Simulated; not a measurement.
Here is a job for the program.
Input:
```yaml
crystal:
  periodic: [false, false, false]
  atoms:
    - {symbol: F, position_ang: [-0.00000000, -0.00000000, -1.14069843]}
    - {symbol: H, position_ang: [0.00000000, 0.00000000, 0.00000000]}
    - {symbol: F, position_ang: [0.00000000, 0.00000000, 1.14069843]}
basis:
  gaussian:
    orbitals: STO-3G
hamiltonian:
  xc: {name: wB97M-V}
total_charge: -1
accuracy: high
```

### Question
Estimate the total energy that WB97M-V/STO-3G run with an electronic-structure code returns for this input.

### Answer
-197.0941 Eh

### Question
Estimate the number of basis functions that WB97M-V/STO-3G returns for this input.

### Answer
11

A gas-phase anion may not be bound at this level; its values then depend on the basis.
